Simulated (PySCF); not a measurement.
ClF2H3InN, neutral, multiplicity 1. Atoms are numbered in the order given.

```xyz
8

In     0.2014     0.1455     0.0000
F      0.7389     1.0338     1.6721
F      0.7389     1.0338    -1.6721
Cl    -0.1854    -2.1750     0.0000
N     -1.9076     1.0745     0.0000
H     -2.6651     0.3882     0.0000
H     -1.9998     1.6648    -0.8305
H     -1.9998     1.6648     0.8305
```
Charge 0, spin multiplicity 1.

Geometry optimised at B3LYP-D3(BJ)/def2-SVP. The structure was generated by enumeration; whether it is a known compound was not checked. The def2 effective core potentials stand for the cores of In; spin–orbit coupling is left out.

Level of theory: B3LYP/def2-TZVP run with PySCF.

Symmetry labels are those of the subgroup Cs that the program uses (full group Cs).

Computed valence orbital energies around the gap with their symmetry:
| orbital | symmetry | energy (eV) |
|---|---|---|
| HOMO−7 | A" | -10.62 |
| HOMO−6 | A' | -10.39 |
| HOMO−5 | A" | -9.88 |
| HOMO−4 | A' | -9.85 |
| HOMO−3 | A" | -9.79 |
| HOMO−2 | A' | -9.44 |
| HOMO−1 | A' | -8.70 |
| HOMO | A" | -8.62 |
| LUMO | A' | -2.27 |
| LUMO+1 | A' | -0.83 |
| LUMO+2 | A" | 0.63 |
| LUMO+3 | A' | 0.66 |
